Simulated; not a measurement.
A set of 12 reactions (ligand exchange), with CCSD(T)/CBS values in kJ/mol:

| reaction | ΔE |
| --- | --- |
| `BN[SiH](O)F` + `BO` → `BO[SiH](O)F` + `BN` | -44.3 |
| `CC[Si](O)(F)F` + `N[SiH](O)F` → `O[SiH](F)N[Si](O)(F)F` + `CC` | -76.2 |
| `O[SiH2][O][SnH3]` + NH₃ → `N[SiH2][O][SnH3]` + H₂O | 43.9 |
| `[CH3][Zn][CH]=S` + `[SiH3]S` → `[CH3][Zn][S][SiH3]` + `C=S` | -114.1 |
| `C[Si](C)(C)C1C=CC=C1` + `OBF` → `C[Si](C)(C)OBF` + `C1=CCC=C1` | -87.2 |
| `C[Si](C)(C)[CH2][In]([Cl])[Cl]` + H₂S → `[SH][In]([Cl])[Cl]` + `C[Si](C)(C)C` | -66.2 |
| `[OH][Ge]([F])([F])[Cl]` + H₂S → `[OH][Ge]([F])([F])[SH]` + HCl | 14.7 |
| `OC[O][GeH3]` + `[SiH3]N[SiH3]` → `[SiH3][N]([SiH3])[GeH3]` + `OCO` | -4.8 |
| `O[SiH2][O][SnH3]` + `FCS` → `FC[S][SnH3]` + `O[SiH2]O` | -21.6 |
| `N[SiH](O)CO` + HBr → `N[SiH](Br)CO` + H₂O | -11.0 |
| `N[SiH2][GeH2][OH]` + H₂S → `[OH][GeH2][SiH2]S` + NH₃ | -18.3 |
| `C[CH2][InH][O][SiH3]` + `[OH][Al]([OH])[F]` → `[OH][Al]([F])[O][SiH3]` + `C[CH2][InH][OH]` | 6.1 |

Gas-phase electronic energies from the program, PBE0-D4/def2-TZVP geometries. CCSD(T)/CBS adds triple-zeta CCSD(T) − MP2 to the extrapolated MP2 energy (def2 sets, frozen cores). This one scheme is used for every species. Functionals use def2-TZVPP. B3LYP here is the variant with VWN-RPA as its local correlation; programs differ in this. def2 core potentials past Kr. For Br, Ge, In, Sn outer-core shells are correlated without core-valence functions, which leaves a few kJ/mol of doubt a bond. Scalar relativity is left out up to krypton. Each species was taken in one conformer, which may not be the lowest.

(1) Give the mean, mean absolute and largest difference (level minus CCSD(T)/CBS, kJ/mol) for: PBE-D4, PBE0-D4, B3LYP-D4, ωB97X-V, B2PLYP, r2SCAN, B3LYP, MP2/def2-TZVPP, SCS-MP2/def2-TZVPP, CCSD/def2-TZVPP, CCSD(T)/def2-TZVPP, MP2/def2-QZVPP, SCS-MP2/def2-QZVPP, MP2/CBS(def2). (Estimate.)

The largest T1 diagnostic in the set is 0.017, for `[CH3][Zn][CH]=S` (customary mark 0.02).

CCSD(T)/CBS is a level of theory with its own doubt, and the functionals carry their triple-zeta basis error, so these figures describe this set and don't rank the functionals.

Answers

(1) The program gave:
```json
{"level": "PBE-D4", "mean": "0.6", "mean absolute": "5.8", "largest": "15.5"}
{"level": "PBE0-D4", "mean": "-0.8", "mean absolute": "3.9", "largest": "10.4"}
{"level": "B3LYP-D4", "mean": "0.7", "mean absolute": "2.8", "largest": "-8.2"}
{"level": "ωB97X-V", "mean": "1.5", "mean absolute": "3.4", "largest": "-8.0"}
{"level": "B2PLYP", "mean": "0.9", "mean absolute": "5.5", "largest": "-13.1"}
{"level": "r2SCAN", "mean": "-0.3", "mean absolute": "3.9", "largest": "-13.9"}
{"level": "B3LYP", "mean": "0.2", "mean absolute": "8.4", "largest": "-20.6"}
{"level": "MP2/def2-TZVPP", "mean": "2.0", "mean absolute": "2.7", "largest": "16.2"}
{"level": "SCS-MP2/def2-TZVPP", "mean": "2.3", "mean absolute": "3.2", "largest": "7.1"}
{"level": "CCSD/def2-TZVPP", "mean": "1.6", "mean absolute": "3.9", "largest": "9.6"}
{"level": "CCSD(T)/def2-TZVPP", "mean": "2.1", "mean absolute": "2.3", "largest": "8.2"}
{"level": "MP2/def2-QZVPP", "mean": "0.8", "mean absolute": "2.5", "largest": "14.6"}
{"level": "SCS-MP2/def2-QZVPP", "mean": "1.1", "mean absolute": "2.3", "largest": "3.7"}
{"level": "MP2/CBS(def2)", "mean": "-0.1", "mean absolute": "3.2", "largest": "14.4"}
```

Wall times of runs on species here (2 to 23 atoms): PBE-D4/def2-TZVPP single point (43 runs), 0.2 to 7.5 s each on 2 to 4 threads, plus one NVIDIA H100 GPU for 6 of the runs; B3LYP-D4/def2-TZVPP single point (43 runs), 0.25 to 23 s each on 2 to 4 threads, plus one NVIDIA H100 GPU for 6 of the runs; wB97X-V/def2-TZVPP single point (43 runs), 0.45 to 16 s each on 2 to 4 threads, plus one NVIDIA H100 GPU for 6 of the runs; CCSD(T)/def2-TZVPP single point (41 runs), 0.25 s to 6 min each on 2 to 4 threads, plus one NVIDIA H100 GPU for 10 of the runs; CCSD(T)/def2-QZVPP single point (14 runs), 0.95 s to 4.8 min each on 2 threads, plus one NVIDIA H100 GPU for 4 of the runs; PBE0-D4/def2-TZVP vibrational analysis (33 runs), 0.8 s to 4.1 min each on 2 to 4 threads, plus one NVIDIA H100 GPU for one of the runs. They ran on various AMD EPYC, Arm Neoverse and Intel Xeon processors (where recorded). Some hosts and some GPUs were shared with other jobs. The program was a development build.
